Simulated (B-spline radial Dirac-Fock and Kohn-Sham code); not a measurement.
Cross section and asymmetry of the 5f5/2 subshell of Es⁶⁺

System: einsteinium as Es⁶⁺ in the configuration [Rn] 5f7. The computed 5f5/2 threshold is 94.80 eV; without correlation, outer thresholds are uncertain by 1 to 2 eV. With an open shell the threshold is an average over the terms of the final ion.

Input of the calculation (task.json; shells as n, l, electrons):

```json
{"items": [{
  "Z": 99,
  "q": 6,
  "cfg": [[1, 0, 2], [2, 0, 2], [2, 1, 6], [3, 0, 2], [3, 1, 6], [3, 2, 10], [4, 0, 2], [4, 1, 6], [4, 2, 10], [4, 3, 14], [5, 0, 2], [5, 1, 6], [5, 2, 10], [5, 3, 7], [6, 0, 2], [6, 1, 6]],
  "A": 252,
  "rrms": 5.8505,
  "do": ["binding", "quiet", "photo", "scan"],
  "hv": [35.3, 88.6, 124.0, 125.0, 272.0, 294.0, 360.0, 721.0, 1010.0, 1120.0, 1320.0, 1580.0, 1900.0, 2170.0, 2920.0, 4390.0, 4870.0, 6160.0, 13300.0, 20900.0, 22900.0, 36200.0, 37300.0]
}]}
```

Launch: `python xray_run.py task.json out`

These are calculated numbers from a radial B-spline solver; the model is the independent-particle Dirac-Slater model, thresholds from Dirac-Fock. Interchannel coupling and autoionising resonances are not included, so magnitudes near threshold are approximate.

| kinetic energy (eV) | σ (Mb) | β |
| --- | --- | --- |
| 1.5 | 7.30 | 0.47 |
| 1.9 | 7.25 | 0.46 |
| 2.3 | 7.19 | 0.44 |
| 2.9 | 7.10 | 0.43 |
| 3.7 | 7.00 | 0.42 |
| 4.6 | 6.86 | 0.40 |
| 5.7 | 6.69 | 0.38 |
| 7.2 | 6.47 | 0.37 |
| 9.0 | 6.18 | 0.36 |
| 11.2 | 5.82 | 0.35 |
| 14.0 | 5.37 | 0.34 |
| 17.5 | 4.84 | 0.34 |
| 21.9 | 4.22 | 0.35 |
| 27.4 | 3.54 | 0.38 |
| 34.2 | 2.81 | 0.43 |
| 42.8 | 2.08 | 0.50 |
| 53.5 | 1.41 | 0.61 |
| 66.9 | 0.838 | 0.77 |
| 83.7 | 0.416 | 1.03 |
| 104.7 | 0.159 | 1.42 |
| 130.9 | 0.0453 | 1.65 |
| 163.6 | 0.0261 | -0.55 |
| 204.6 | 0.0526 | -0.84 |
| 255.8 | 0.0888 | -0.37 |
| 319.9 | 0.114 | -0.01 |
| 400.0 | 0.120 | 0.26 |

The cross section has a minimum of 0.026 Mb near 164 eV kinetic energy, a Cooper minimum, where a dipole matrix element changes sign; it needs a radial node in the bound orbital. It is largest at the lowest energy, 7.30 Mb. β ranges from -0.84 (at 204.6 eV) to 1.65.

Run: 4.9 s of CPU time on 1 thread of Neoverse-V1 (shared host), peak memory 0.40 GiB.
